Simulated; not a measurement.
A set of 12 reactions (redistribution), with CCSD(T)/CBS values in kJ/mol:

```csv
reaction,ΔE
`[F][GeH2][SiH3]` + `OB(F)O[SiH3]` → `[SiH3][O][GeH2][SiH3]` + `OB(F)F`,4.6
`N[SiH2]O[SiH2]N` + `C[CH2][Al]([OH])[Cl]` → `N[SiH2][Al]([OH])[Cl]` + `CCO[SiH2]N`,204.4
`[CH3][Hf]([F])([F])[F]` + `CN[SiH](N)F` → `[NH2][Hf]([F])([F])[F]` + `CN[SiH](C)F`,-33.4
`[NH2][Sc]([NH2])[OH]` + `F[Si]([SiH3])(Cl)Cl` → `[NH2][Sc]([OH])[Cl]` + `N[Si](F)([SiH3])Cl`,-93.8
`[F][GeH2][SiH3]` + `CB/C=C/O` → `C[SiH2][GeH2][F]` + `B/C=C/O`,-7.8
`[CH3][Al]([SiH3])[O][SiH3]` + `C[SiH](N)[AlH2]` → `[CH3][Al]([AlH2])[SiH3]` + `C[SiH](N)O[SiH3]`,19.5
`[SiH3][SiH2][SiH2][SiH3]` + `[SiH3][SiH2][GeH2][SiH2][SiH3]` → `[SiH3][SiH2][SiH2][GeH2][SiH2][SiH3]` + `[SiH3][SiH2][SiH3]`,-2.0
`O[Si](F)(Cl)[TeH]` + `COC([SiH3])=S` → `COC(=S)[TeH]` + `O[Si](F)([SiH3])Cl`,64.7
`C[CH2][AlH][OH]` + `[CH3][Zn][CH]=N` → `N=[CH][AlH][OH]` + `C[CH2][Zn][CH3]`,1.0
`SB(Cl)Br` + `CC[Si]N` → `CCB(Cl)Br` + `N[Si]S`,-54.3
`[NH2][Cd][OH]` + `C[S][Ge][OH]` → `C[S][Cd][OH]` + `[NH2][Ge][OH]`,-52.5
`[OH][Al]([Br])[O][SiH3]` + `BOC` → `BO[SiH3]` + `C[O][Al]([OH])[Br]`,37.7
```

Computed with an electronic-structure code on PBE0-D4/def2-TZVP structures; ΔE is electronic, products minus reactants. CCSD(T)/CBS is the MP2 limit (def2-TZVPP, def2-QZVPP) plus CCSD(T) − MP2 in def2-TZVPP, frozen cores. This one scheme is used for every species. Double bonds are as drawn, so ΔE can hold a change between cis and trans. DFT in def2-TZVPP. B3LYP here is the variant with VWN-RPA as its local correlation; programs differ in this. def2 core potentials past Kr. For Br, Cd, Ge, Hf, Sc, Te outer-core shells are correlated without core-valence functions, which leaves a few kJ/mol of doubt a bond. Scalar relativity is left out up to krypton. Each species was taken in one conformer, which may not be the lowest.

**Question.** Give the mean, mean absolute and largest difference (level minus CCSD(T)/CBS, kJ/mol) for: PBE-D4, PBE0-D4, B3LYP-D4, ωB97X-V, B2PLYP, PBE0, B3LYP, HF/def2-TZVPP, MP2/def2-TZVPP, CCSD/def2-TZVPP, CCSD(T)/def2-TZVPP, HF/def2-QZVPP, MP2/CBS(def2), CCSD/CBS(def2). (Best estimate.)

**Answer.** Computed: 
```json
{"level": "PBE-D4", "mean": "-1.7", "mean absolute": "6.9", "largest": "-29.9"}
{"level": "PBE0-D4", "mean": "-2.0", "mean absolute": "3.4", "largest": "-19.1"}
{"level": "B3LYP-D4", "mean": "-0.7", "mean absolute": "3.0", "largest": "-7.6"}
{"level": "ωB97X-V", "mean": "-1.2", "mean absolute": "2.9", "largest": "-9.9"}
{"level": "B2PLYP", "mean": "0.2", "mean absolute": "2.1", "largest": "4.4"}
{"level": "PBE0", "mean": "-1.6", "mean absolute": "3.9", "largest": "-19.6"}
{"level": "B3LYP", "mean": "-0.2", "mean absolute": "3.9", "largest": "-8.8"}
{"level": "HF/def2-TZVPP", "mean": "-2.5", "mean absolute": "8.5", "largest": "-22.6"}
{"level": "MP2/def2-TZVPP", "mean": "1.0", "mean absolute": "2.9", "largest": "11.6"}
{"level": "CCSD/def2-TZVPP", "mean": "-0.4", "mean absolute": "1.4", "largest": "-4.7"}
{"level": "CCSD(T)/def2-TZVPP", "mean": "-0.4", "mean absolute": "1.5", "largest": "-2.9"}
{"level": "HF/def2-QZVPP", "mean": "-2.0", "mean absolute": "8.9", "largest": "-22.7"}
{"level": "MP2/CBS(def2)", "mean": "1.4", "mean absolute": "2.7", "largest": "14.5"}
{"level": "CCSD/CBS(def2)", "mean": "-0.1", "mean absolute": "1.6", "largest": "-4.7"}
```

The largest T1 diagnostic in the set is 0.017, for `COC([SiH3])=S` (customary mark 0.02).

CCSD(T)/CBS is a level of theory with its own doubt, and the functionals carry their triple-zeta basis error, so these figures describe this set and don't rank the functionals.

Wall-clock times of runs on species here (5 to 20 atoms): PBE-D4/def2-TZVPP single point (47 runs), 0.8 to 9.5 s each on 2 to 4 threads, plus one NVIDIA H100 GPU for 3 of the runs; B3LYP-D4/def2-TZVPP single point (47 runs), 1.1 to 16 s each on 2 to 4 threads, plus one NVIDIA H100 GPU for 3 of the runs; wB97X-V/def2-TZVPP single point (47 runs), 1.9 to 32 s each on 2 to 4 threads, plus one NVIDIA H100 GPU for 3 of the runs; MP2/def2-QZVPP single point (40 runs), 3.5 to 46 s each on 2 to 4 threads, plus one NVIDIA H100 GPU for 4 of the runs; PBE0-D4/def2-TZVP relaxation (47 runs), 6 s to 3.7 min each on 2 to 4 threads, plus one NVIDIA H100 GPU for 6 of the runs; CCSD(T)/def2-TZVPP single point (45 runs), 2.2 s to 10 min each on 2 to 4 threads, plus one NVIDIA H100 GPU for 8 of the runs. They ran on various AMD EPYC, Arm Neoverse and Intel Xeon processors (where recorded). Some hosts and some GPUs were shared, so the times are rough. The program was a development build.
